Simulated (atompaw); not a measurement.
# Cutoff test, H, PAW (atompaw)

| Property | Result |
| --- | --- |
| Element | H (Z = 1) |
| Generator | atompaw 4.2.0.5 |
| Type | PAW |
| Functional | PBE |
| Relativity | scalar-relativistic |
| Frozen core | none |
| Valence charge | 1 |
| Reference configuration | 1s1 |
| Partial waves | 1s (bound); 1s channel at 3.4 Ry; 2p channel at 0.2 Ry |
| Local potential | bessel scheme, radius 1.00 bohr |
| Core correction | none |
| Augmentation charge | sinc compensation charge, radius 1.20 bohr; PAW radius 1.20 bohr; waves and projectors: bloechl |

The pseudo-atom Hamiltonian at the reference potential is diagonalised in spherical Bessel functions j_l(qr) that vanish at 20 bohr, with q² up to the cutoff. All-electron valence levels (Ry): 1s -0.4772.

**Question.** How do the lowest levels (Ry) of each channel move with the cutoff, and are there ghosts?

**Answer.**

```
cutoff (Ry)     s #1    p #1    d #1    d #2    f #1    f #2  Σ f·Δε (mRy)
          8  -0.4434  0.0293  0.0770  0.1845  0.1190  0.2589          33.8
         10  -0.4551  0.0293  0.0770  0.1845  0.1190  0.2589          22.1
         12  -0.4631  0.0293  0.0770  0.1845  0.1190  0.2589          14.1
         15  -0.4685  0.0293  0.0770  0.1845  0.1190  0.2589           8.7
         18  -0.4732  0.0293  0.0770  0.1845  0.1190  0.2589           4.0
         21  -0.4749  0.0293  0.0770  0.1845  0.1190  0.2589           2.3
         25  -0.4760  0.0293  0.0770  0.1845  0.1190  0.2589           1.2
         30  -0.4768  0.0293  0.0770  0.1845  0.1190  0.2589           0.5
         35  -0.4771  0.0293  0.0770  0.1845  0.1190  0.2589           0.2
         40  -0.4772  0.0293  0.0770  0.1845  0.1190  0.2589           0.0
        400  -0.4772  0.0293  0.0770  0.1845  0.1190  0.2589           0.0
```

Result: no extra level below or beside the all-electron valence levels (s, p, d, f tested); 10 mRy is reached at 15 Ry and 1 mRy at 30 Ry.

Timing: the atompaw run behind this took 0.2 s of wall time on one thread (processor not recorded).
